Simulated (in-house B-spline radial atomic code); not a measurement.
Ionising Rf X (Rf9+) with different functionals

Computed with an all-electron radial atomic-structure program (B-spline basis): scalar-relativistic (spin-free X2C) Hamiltonian, Fermi nucleus of rms radius 5.95324 fm, spin-polarised at highest spin, spherical fractional occupations for the functionals, the average over the highest-spin determinants for Hartree-Fock. The ionisation energy is the difference of two self-consistent energies, [Rn] 5f9 → [Rn] 5f8, without Breit or QED terms; ε is the level of the shell that loses the electron (its least bound occupied spin orbital). There is no spin-orbit coupling in this Hamiltonian.

Hybrids are left out here: with spherical fractional occupations of an open shell their exact exchange keeps a self-interaction that integer-occupation calculations don't have.

| method | rung | ΔSCF (eV) | -ε(5f) (eV) |
| --- | --- | --- | --- |
| Hartree-Fock | Hartree-Fock | 167.82 | 170.42 |
| LDA VWN5 | LDA | 171.68 | 160.07 |
| LDA PW92 | LDA | 171.67 | 160.06 |
| LDA exchange-only | LDA | 169.25 | 157.68 |
| PBE | GGA | 171.25 | 159.66 |
| PBEsol | GGA | 171.34 | 159.74 |
| BLYP | GGA | 170.92 | 159.32 |
| RPBE | GGA | 171.20 | 159.61 |
| PW91 | GGA | 171.36 | 159.77 |
| BP86 | GGA | 171.40 | 159.80 |
| AM05 | GGA | 171.46 | 159.85 |
| OLYP | GGA | 172.07 | 160.46 |
| TPSS | meta-GGA | 170.97 | 159.42 |
| SCAN | meta-GGA | 170.81 | 159.29 |
| r2SCAN | meta-GGA | 170.62 | 159.17 |
| M06-L | meta-GGA | 170.70 | 159.23 |
| revTPSS | meta-GGA | 171.07 | 159.50 |

Question: How do they compare with the NIST value?

Answer: NIST lists 169 eV ± 2.2 (tabulated theory, ground level to ground level). Errors run from -1.18 to +3.07 eV; all lie within about twice that uncertainty, so the table can't rank the methods. Hartree-Fock also lacks correlation.

Cost: 17 timed runs behind this took 0.36 to 4.1 s of wall time each (median 0.41 s), on one thread (processor not recorded).
